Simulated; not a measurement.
The numbers below are computed, except where a source is named.
All-electron atom: Pu6+ in [Hg] 5f3 6p5. Level of theory: non-relativistic Kohn-Sham, LB94 model potential, spin-polarised, spherical densities, point nucleus; open shells are filled with parallel spins first (spin-orbit coupling, left out, can overturn this in heavy ions); relativity is left out, which matters for an element this heavy (a radial shooting solver on a logarithmic mesh with Libxc functionals).

Normalised radial functions P(r) = r R(r), r in bohr:

r	6s up	5f up	6d up
0.0006203	0.0219	0.0000	0.0000
0.0009631	0.0330	0.0000	0.0000
0.001507	0.0489	0.0000	0.0000
0.002359	0.0703	0.0000	0.0001
0.003663	0.0955	0.0000	0.0002
0.005734	0.1191	0.0000	0.0008
0.008975	0.1251	0.0001	0.0029
0.01405	0.0856	0.0005	0.0094
0.02181	-0.0210	0.0024	0.0277
0.03414	-0.1641	0.0111	0.0725
0.05343	-0.1809	0.0442	0.1516
0.08296	0.0753	0.1419	0.2126
0.1299	0.2836	0.3484	0.1043
0.2032	-0.1321	0.5489	-0.2046
0.3181	-0.3402	0.3598	-0.2324
0.4939	0.4240	-0.3631	0.2689
0.7731	0.2330	-1.0089	0.3672
1.21	-0.8863	-0.8994	-0.4071
1.879	-0.7535	-0.3855	-0.8475
2.941	-0.1450	-0.0653	-0.4181
4.603	-0.0043	-0.0025	-0.0462

6s up: eigenvalue -110.67 eV, 5 radial nodes at r = 0.0204, 0.0752, 0.184, 0.396, 0.845 bohr, <r> = 1.51 bohr, 90 % of the charge inside 2.12 bohr. 5f up: eigenvalue -91.781 eV, 1 radial node at r = 0.407 bohr, <r> = 1.07 bohr, 90 % of the charge inside 1.63 bohr. 6d up (empty): eigenvalue -67.397 eV, 3 radial nodes at r = 0.153, 0.400, 0.985 bohr, <r> = 1.98 bohr, 90 % of the charge inside 2.81 bohr.

The calculation behind this took 0.55 s of wall time on one thread (processor not recorded).
